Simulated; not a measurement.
Values are calculated unless marked as measured or tabulated.
Kinetic energies: the exact non-interacting value of the Kohn-Sham orbitals and orbital-free approximations, as 100 (|E| - |E exact|)/|E exact|, negative where the magnitude is too small. Species: Be [He] 2s2; Rn [Rn]. Level of theory: non-relativistic Kohn-Sham, LDA (Slater exchange, Perdew-Wang correlation), spin-polarised, spherical densities, point nucleus (a radial shooting solver on a logarithmic mesh with Libxc functionals). Every spin shell is full or empty, so the densities are truly spherical. Functionals are evaluated on that one density, not self-consistently.

functional            Be       Rn
exact (hartree)  14.3088  21854.7
Thomas-Fermi      -10.26    -4.50
TF + vW           +83.14   +30.03
LC94               +0.09    +0.03
APBEK              +0.10    +0.06
Perdew 92          +0.14    -0.65
LKT               +54.18   +15.48
PG1               +46.76   +12.06
DePristo-Kress     -1.38    -0.19

Of two timed runs behind this, the shorter took 0.13 s of wall time and the longer 0.42 s, on one thread (processor not recorded).
